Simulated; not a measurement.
Reactions of `CCCCCCCC#N`.

Calculated with an electronic-structure code (gas phase, PBE0-D4/def2-TZVP geometries, no zero-point term in ΔE). CBS: MP2 limit from def2 TZ/QZ plus the TZ coupled-cluster correction, frozen cores. This one scheme is used for every species. DFT in def2-TZVPP. Each species was taken in one conformer, which may not be the lowest.

```tsv
reaction	CCSD(T)/CBS(def2) (kcal/mol)
`CCCCCCCC#N` + `C=CCCCCCC` → `C=CCCCCCCCCCC` + `CCCC#N`	1.0
`CCCCCCCC#N` + CH₄ → `CCCCC#N` + `CCCC`	1.7
`CCCCCCCC#N` + CH₄ → `CCCCCCC` + `CC#N`	2.3
`CCCCCCCC#N` + `CCS` → `CCCCCCCS` + `CCC#N`	?
`CCCCCCCC#N` + `C=CCCC` → `C=CCCCCCCCCCC` + `C#N`	9.8
`CCCCCCCC#N` + `C#N` → `N#CCCCCC#N` + `CCC`	?
`CCCCCCCC#N` + `OBO` → `N#COBO` + `CCCCCCC`	23.8
`CCCCCCCC#N` + `CC` → `CCCCCCCC` + `CC#N`	0.3
`CCCCCCCC#N` + H₂S → `CCCCS` + `CCCC#N`	?
`CCCCCCCC#N` + CH₃NH₂ → `CCCNC` + `CCCCC#N`	5.1
```

Problem. Fill in the missing values. (Estimate.)

Solution. The program gave: `CCCCCCCC#N` + `CCS` → `CCCCCCCS` + `CCC#N`: +0.9 kcal/mol; `CCCCCCCC#N` + `C#N` → `N#CCCCCC#N` + `CCC`: -8.1 kcal/mol; `CCCCCCCC#N` + H₂S → `CCCCS` + `CCCC#N`: +2.0 kcal/mol.

Largest T1 diagnostic: 0.015, for `N#COBO`.

Wall times of runs on species here: PBE0-D4/def2-TZVP vibrational analysis (16 runs), 1.7 s to 4.7 min each. They ran on 2 to 4 threads of various AMD EPYC, Arm Neoverse and Intel Xeon processors (where recorded), plus one NVIDIA H100 GPU for 2 of the runs. Some shared hosts and GPUs; development build.
